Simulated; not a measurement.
Values are calculated unless marked as measured or tabulated.
The mean radii <r> (bohr) of the occupied orbitals of an atom or ion are listed with their occupations. Level of theory: Dirac Kohn-Sham, exchange-only B88, spin-unpolarised, spherical densities, point nucleus (a radial shooting solver on a logarithmic mesh with Libxc functionals).

orbital  occ.      <r>
1s1/2       2  0.01553
2s1/2       2  0.06464
2p1/2       2  0.05291
2p3/2       4  0.06208
3s1/2       2   0.1681
3p1/2       2   0.1587
3p3/2       4   0.1754
3d3/2       4   0.1521
3d5/2       6   0.1571
4s1/2       2   0.3699
4p1/2       2   0.3704
4p3/2       4   0.4053
4d3/2       4   0.4079
4d5/2       6   0.4190
4f5/2       6   0.4262
5s1/2       2   0.8098
4f7/2       8   0.4322
5p1/2       2   0.8593
5p3/2       4   0.9471
5d3/2       4    1.152
5d5/2       6    1.191
6s1/2       2    2.002
6p1/2       2    2.372
7s1/2       1    5.160

Name the element and its charge. Open shells, if any, fill j = l - 1/2 first.

Answer. Z = 84, polonium, charge +1: Po+ in [Hg] 6p2 7s1. The 1s radius gives Z: for a bare nucleus <r> = (2 gamma + 1)/(2Z) with gamma = sqrt(1 - (Z/c)^2), 0.01536 bohr for Z = 84, and screening makes it slightly larger (0.01553 here). The occupations add up to 83, and the charge is Z minus that.

Run time: the calculation behind this took 0.2 s on one thread (processor not recorded).
